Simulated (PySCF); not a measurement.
Mean polarisability (bohr³) of eight silicon and germanium compounds: PBE beside HF, computed with PySCF for isolated molecules in the bases named; differences from unrounded values. The eight are the first of their class met in an unordered collection, after screening for sound electronic states; none was chosen by its value. Each molecule has one DFT geometry for both levels.

| molecule | basis | HF |
|---|---|---|
| C4H11FSi, SMILES CC(C)C[SiH2]F | def2-TZVP | 69.3 |
| CH₃Cl₂FOSi, SMILES F[Si](Cl)(OC)Cl | def2-TZVP | 54.9 |
| C₃H₄F₂Si, SMILES FC(F)C#C[SiH3] | def2-TZVP | 59.0 |
| N-methyl-N-silylethenamine (C₃H₉NSi), SMILES C=CN(C)[SiH3] | def2-TZVP | 67.9 |
| C2H4ClFOSi, SMILES Cl[Si@H](F)C(C)=O | def2-TZVP | 56.1 |
| chloro(chlorosilyloxy)silane (Cl₂H₄OSi₂), SMILES Cl[SiH2]O[SiH2]Cl | def2-TZVP | 66.6 |
| C3H5FOSi, SMILES F[Si@H]1C=CCO1 | def2-TZVP | 53.9 |
| CH₈FNOSi₂, SMILES N[Si@H](F)[Si@@H](C)O | def2-TZVP | 67.2 |

Problem. Estimate the PBE values and say how PBE differs from HF over the set. (Estimate from the structure and the level; the computed values follow.)

Solution. 
| molecule | PBE | difference |
|---|---|---|
| C4H11FSi, SMILES CC(C)C[SiH2]F | 77.3 | 8.0 |
| CH₃Cl₂FOSi, SMILES F[Si](Cl)(OC)Cl | 62.3 | 7.4 |
| C₃H₄F₂Si, SMILES FC(F)C#C[SiH3] | 66.8 | 7.8 |
| N-methyl-N-silylethenamine (C₃H₉NSi), SMILES C=CN(C)[SiH3] | 75.0 | 7.2 |
| C2H4ClFOSi, SMILES Cl[Si@H](F)C(C)=O | 64.4 | 8.3 |
| chloro(chlorosilyloxy)silane (Cl₂H₄OSi₂), SMILES Cl[SiH2]O[SiH2]Cl | 75.6 | 9.0 |
| C3H5FOSi, SMILES F[Si@H]1C=CCO1 | 59.7 | 5.8 |
| CH₈FNOSi₂, SMILES N[Si@H](F)[Si@@H](C)O | 77.9 | 10.7 |
PBE lies below HF in 0 and above it in 8 of the eight; the mean signed difference is 8.0 and the largest 10.7 bohr³.
